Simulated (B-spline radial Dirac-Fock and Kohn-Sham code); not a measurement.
## Total and shell-resolved photoionisation of Cf

System: the free californium atom in the configuration [Rn] 5f10 7s2.

These are calculated numbers from a B-spline atomic structure program; the model is the independent-particle Dirac-Slater model, thresholds from Dirac-Fock.

Computed thresholds (eV): K 134939.6, L1 26023.8, L2 25112.1, L3 19909.9, M1 6772.7, M2 6358.6, M3 5130.3, M4 4490.3, M5 4253.5, N1 1825.2, N2 1634.2, N3 1301.1, N4 1000.2, N5 940.4, N6 542.4, N7 526.6, O1 426.0, O2 346.7, O3 263.6, O4 145.5, O5 133.0, O6 7.73, O7 5.99, P1 64.12, P2 38.67, P3 25.27, Q1 5.19.

| photon energy (eV) | total (b) | K (%) | L (%) | M (%) | N (%) | O (%) | P (%) | Q (%) | tabulated (b) |
| --- | --- | --- | --- | --- | --- | --- | --- | --- | --- |
| 48.5 | 2.299e+07 | – | – | – | – | 69.3 | 30.6 | 0.1 | – |
| 65.3 | 2.284e+07 | – | – | – | – | 86.0 | 13.9 | 0.1 | – |
| 98.2 | 1.578e+07 | – | – | – | – | 94.0 | 5.9 | 0.1 | – |
| 106 | 1.334e+07 | – | – | – | – | 94.3 | 5.7 | 0.1 | – |
| 153 | 6.419e+06 | – | – | – | – | 95.1 | 4.8 | 0.1 | – |
| 359 | 912100 | – | – | – | – | 92.2 | 7.7 | 0.2 | – |
| 541 | 872200 | – | – | – | 7.4 | 87.9 | 4.6 | 0.1 | – |
| 745 | 4.270e+06 | – | – | – | 85.7 | 13.7 | 0.6 | 0.0 | – |
| 790 | 4.029e+06 | – | – | – | 85.8 | 13.6 | 0.6 | 0.0 | – |
| 807 | 3.921e+06 | – | – | – | 85.8 | 13.6 | 0.6 | 0.0 | – |
| 1070 | 2.979e+06 | – | – | – | 87.1 | 12.4 | 0.5 | 0.0 | 2.928e+06 |
| 1160 | 2.590e+06 | – | – | – | 86.8 | 12.6 | 0.6 | 0.0 | 2.561e+06 |
| 1430 | 1.862e+06 | – | – | – | 86.9 | 12.5 | 0.6 | 0.0 | 1.864e+06 |
| 1640 | 1.433e+06 | – | – | – | 86.6 | 12.8 | 0.6 | 0.0 | – |
| 2040 | 925200 | – | – | – | 86.0 | 13.3 | 0.7 | 0.0 | 916900 |
| 2120 | 852000 | – | – | – | 85.8 | 13.5 | 0.7 | 0.0 | 842500 |
| 3280 | 323800 | – | – | – | 84.2 | 14.9 | 0.9 | 0.0 | 319800 |
| 25700 | 25200 | – | 69.1 | 22.9 | 6.2 | 1.5 | 0.2 | 0.0 | 25350 |
| 42400 | 8135 | – | 74.3 | 19.0 | 5.2 | 1.3 | 0.2 | 0.0 | 8160 |
| 44400 | 7219 | – | 74.4 | 18.9 | 5.2 | 1.3 | 0.2 | 0.0 | 7239 |
| 87300 | 1215 | – | 74.8 | 18.5 | 5.1 | 1.3 | 0.2 | 0.0 | 1218 |
| 105000 | 742.6 | – | 74.9 | 18.5 | 5.1 | 1.3 | 0.2 | 0.0 | 742.6 |
| 145000 | 1246 | 74.8 | 18.9 | 4.6 | 1.3 | 0.3 | 0.1 | 0.0 | 1258 |

Tabulated values: Elam, Ravel and Sieber (2002) photoabsorption table (xraylib 4.2).

Run: 12 s of CPU time on 1 thread of Neoverse-N1 (shared host), peak memory 0.52 GiB.
